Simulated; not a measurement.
Geometry (Å), basis def2-TZVP:
```xyz
6

Al     0.51373    -0.10587     0.27597
C     -0.06662     1.32951    -0.95263
H     -0.92803     1.84076    -0.51367
H     -0.38377     0.87718    -1.89652
H      0.71765     2.05904    -1.15229
F     -0.63163    -1.26420     0.63230
```

Output of a run of the program:

```
WARN dft: RAYON_NUM_THREADS=1 ignored (pool sized by the plan → 1); use --threads N
Functional definition: PBE0
integrals: 0.03 GiB planned
747 factors; their error is unknown
mean field: 0.42 GiB planned
mean field evaluation 1: about -10387.1119 eV, gradient 4.5e1 eV
mean field evaluation 2: about -10377.3041 eV, gradient 6.5e1 eV
mean field evaluation 4: about -10395.4826 eV, gradient 4.5e0 eV
mean field evaluation 8: about -10395.5683 eV, gradient 2.5e-2 eV
mean field evaluation 16: about -10395.5878 eV, gradient 1.7e-5 eV
mean field -10395.58776535 eV, -382.0308039942 hartree, gradient 1.7e-5 eV, S^2 0.752702; 0 other end points of the search recorded, 0 dependent functions left out
the calculation of the forces begins
reference -10395.58779410 eV, -382.0308050507 hartree; 16, 15 occupied and 101, 102 virtual orbitals, 747 factors
relax step   1: F+E_penalty+E_count = -10395.58776535 eV  Δ(F+E_penalty+E_count) = +0.000e0 eV  max|allowed force component| = 1.682e-1 eV/Å  Δτ_max = 0.0000 Å  (30 SCF iters, accepted)
these checks for a lower state are left out or cut short: starts, cluster_reference, orbital_swaps, neighbouring_geometries, increment
integrals: 0.03 GiB planned
747 factors; their error is unknown
mean field: 0.42 GiB planned
mean field -10395.58873314 eV, -382.0308395599 hartree, gradient 1.9e-5 eV, S^2 0.752644; 0 other end points of the search recorded, 0 dependent functions left out
the calculation of the forces begins
reference -10395.58876191 eV, -382.0308406170 hartree; 16, 15 occupied and 101, 102 virtual orbitals, 747 factors
relax step   2: F+E_penalty+E_count = -10395.58873314 eV  Δ(F+E_penalty+E_count) = -9.678e-4 eV  max|allowed force component| = 9.562e-2 eV/Å  Δτ_max = 0.0048 Å  (28 SCF iters, accepted)
these checks for a lower state are left out or cut short: starts, cluster_reference, orbital_swaps, neighbouring_geometries, increment
integrals: 0.03 GiB planned
747 factors; their error is unknown
mean field: 0.42 GiB planned
mean field evaluation 32: about -10395.5891 eV, gradient 1.9e-5 eV
mean field -10395.58914526 eV, -382.0308547050 hartree, gradient 1.9e-5 eV, S^2 0.752584; 0 other end points of the search recorded, 0 dependent functions left out
the calculation of the forces begins
reference -10395.58917404 eV, -382.0308557627 hartree; 16, 15 occupied and 101, 102 virtual orbitals, 747 factors
relax step   3: F+E_penalty+E_count = -10395.58914526 eV  Δ(F+E_penalty+E_count) = -4.121e-4 eV  max|allowed force component| = 1.778e-3 eV/Å  Δτ_max = 0.0034 Å  (34 SCF iters, accepted)
integrals: 0.03 GiB planned
747 factors; their error is unknown
mean field: 0.42 GiB planned
mean field -10395.58914526 eV, -382.0308547050 hartree, gradient 2.1e-5 eV, S^2 0.752584; 1 other end points of the search recorded, 0 dependent functions left out
the calculation of the forces begins
reference -10395.58917404 eV, -382.0308557627 hartree; 16, 15 occupied and 101, 102 virtual orbitals, 747 factors
Total energy: -10395.58917404 eV, -382.0308557627 hartree
Atom 0 at     0.507717    -0.102806     0.271465 Å, force     0.000119    -0.000010     0.000054 eV/Å
Atom 1 at    -0.066648     1.326166    -0.950313 Å, force    -0.000422    -0.001777     0.001073 eV/Å
Atom 2 at    -0.928703     1.841184    -0.514637 Å, force     0.000555     0.001042    -0.000299 eV/Å
Atom 3 at    -0.384631     0.877955    -1.896986 Å, force     0.000656     0.000865    -0.000554 eV/Å
Atom 4 at     0.719879     2.055186    -1.148733 Å, force    -0.000427     0.001389    -0.001136 eV/Å
Atom 5 at    -0.626274    -1.261258     0.632361 Å, force    -0.000481    -0.001508     0.000861 eV/Å
Dipole moment:     0.194265     0.311003    -0.140249 e Å
```

Q: Write an input that produces this run.

A: This is not unique; one that fits is 
Input:
```yaml
crystal:
  periodic: [false, false, false]
  atoms:
    - {symbol: Al, position_ang: [0.51373138, -0.10586590, 0.27596507]}
    - {symbol: C, position_ang: [-0.06661567, 1.32950840, -0.95262906]}
    - {symbol: H, position_ang: [-0.92803417, 1.84076126, -0.51366780]}
    - {symbol: H, position_ang: [-0.38376505, 0.87718242, -1.89651772]}
    - {symbol: H, position_ang: [0.71765315, 2.05903835, -1.15229376]}
    - {symbol: F, position_ang: [-0.63162976, -1.26419730, 0.63230086]}
basis:
  gaussian:
    orbitals: def2-TZVP
hamiltonian:
  xc: {name: PBE0}
magnetization: {spin_polarized: true, initial_magnetization: 1}
relax: {f_tol: 0.003, max_steps: 100}
```
